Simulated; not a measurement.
Results of a calculation; reference values are marked as such.
The molybdenum ion Mo+, 41 electrons, occupied as [Kr] 4d5. Level of theory: Dirac Kohn-Sham, PBE, spin-unpolarised, spherical densities, point nucleus; open shells are shared between the two j in proportion to 2j + 1; speed of light set to 102.777 atomic units (0.75 times the physical value, a model run) (a radial shooting solver on a logarithmic mesh with Libxc functionals).

Radial electron density D(r) = 4 pi r^2 rho(r):

r (bohr)  D(r) (e/bohr)
0.002905          6.534
0.003906          10.31
0.005252          15.80
0.007061          23.30
0.009493          32.63
0.01276           42.68
0.01716           51.08
0.02307           54.78
0.03077           52.47
0.04137           47.21
0.05562           46.94
0.07478           56.25
0.1005            65.81
0.1352            60.08
0.1817            44.36
0.2443            42.32
0.3285            50.19
0.4417            40.55
0.5938            19.74
0.7983            11.57
1.073             11.50
1.443             8.044
1.94              3.649
2.609             1.331
3.507            0.4039
4.715           0.08197
6.339          0.008333
8.523         0.0003128

D(r) has 4 maxima, at r = 0.0236, 0.106, 0.339, 0.991 bohr, and minima at 0.0489, 0.217, 0.844 bohr, inside which lie 2.08, 11.06, 29.35 electrons.

Cost: the calculation behind this took 0.12 s of wall time on one thread (processor not recorded).
